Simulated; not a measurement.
The mendelevium ion Md89+, 12 electrons, occupied as [He] 2s1 2p6 3s2 3p1 (not the ground configuration).

Method: Dirac Kohn-Sham, revPBE, spin-unpolarised, spherical densities, point nucleus; open shells fill j = l - 1/2 first; computed with a radial shooting solver on a logarithmic mesh with Libxc functionals.

Energy parts (eV):
part                       energy
total                  -627583.69
kinetic                 883411.99
electron-nucleus      -1542455.63
Hartree                  37486.59
exchange-correlation     -6026.64

Orbitals (lengths in bohr, moments of r in powers of bohr; <r^-3> diverges for s and p1/2; r(90%) holds 90 % of the orbital's charge):
| orbital | occ. | eigenvalue (eV) | <r^-3> | r(90%) |
|---|---|---|---|---|
| 1s1/2 | 2 | -156286.5 | - | 0.0220 |
| 2s1/2 | 1 | -37688.75 | - | 0.0763 |
| 2p1/2 | 2 | -36913.89 | - | 0.0654 |
| 2p3/2 | 4 | -30529.62 | 51940 | 0.0799 |
| 3s1/2 | 2 | -15288.32 | - | 0.174 |
| 3p1/2 | 1 | -15017.10 | - | 0.165 |
| 3p3/2 | 0 | -13234.35 | 16240 | 0.188 |
| 3d3/2 | 0 | -12951.60 | 3044 | 0.163 |
| 3d5/2 | 0 | -12577.07 | 2201 | 0.168 |
| 4s1/2 | 0 | -8136.336 | - | 0.316 |

The highest occupied level is 3p1/2 at -15017.1 eV. The density falls to 0.001 e/bohr^3 at r = 0.37 bohr. Summed over all electrons, <r^2> = 0.06502 bohr^2, which gives a Langevin (diamagnetic) susceptibility term of -0.0515 x 10^-6 cm^3/mol.

Time and hardware: the run behind this took 0.05 s (wall time) on one thread (processor not recorded).
